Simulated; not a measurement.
`C[C](=N)[SnH3]` + `CC(=O)O` → `CC(=O)[O][SnH3]` + `CC=N`  (ligand exchange at the Sn–C bond)

Program: an electronic-structure code. Geometries: PBE0-D4/def2-TZVP. ΔE: electronic, gas phase. CCSD(T)/CBS adds triple-zeta CCSD(T) − MP2 to the extrapolated MP2 energy (def2 sets, frozen cores). DFT in def2-TZVPP. Elements past krypton have def2 core potentials. For Sn outer-core shells are correlated without core-valence functions, which leaves a few kJ/mol of doubt a bond. One conformer a species, not always the lowest. Close contacts that the SMILES don't draw, and that count in the energies: Sn···O 2.65 Å in `CC(=O)[O][SnH3]`.

CCSD(T)/CBS gives -0.74 eV.

Question: Another level gave -0.63 eV. Which?
A. HF/def2-TZVPP
B. r2SCAN/def2-TZVPP
C. MP2/def2-TZVPP
D. PBE/def2-TZVPP

Answer: D. PBE -0.63, MP2/def2-TZVPP -0.68, r2SCAN -0.72, HF/def2-TZVPP -0.84 eV.

Largest T1 diagnostic among the species: 0.016.

In def2-TZVPP, CCSD(T) changes the Hartree–Fock value by +0.14 eV (the triples alone add +0.00 eV) and MP2 changes it by +0.16 eV.

CCSD(T)/CBS has its own doubt, a few kJ/mol and more with outer-core shells, so smaller differences from it don't rank the levels.

Wall-clock times of runs on species here (8 to 11 atoms): PBE0-D4/def2-TZVPP single point (4 runs), 1.1 to 2.6 s each; CCSD(T)/def2-TZVPP single point (4 runs), 12 s to 4.5 min each. They ran on 2 to 4 threads of Arm Neoverse V2 (where recorded). Some hosts were shared with other jobs. The program was a development build.
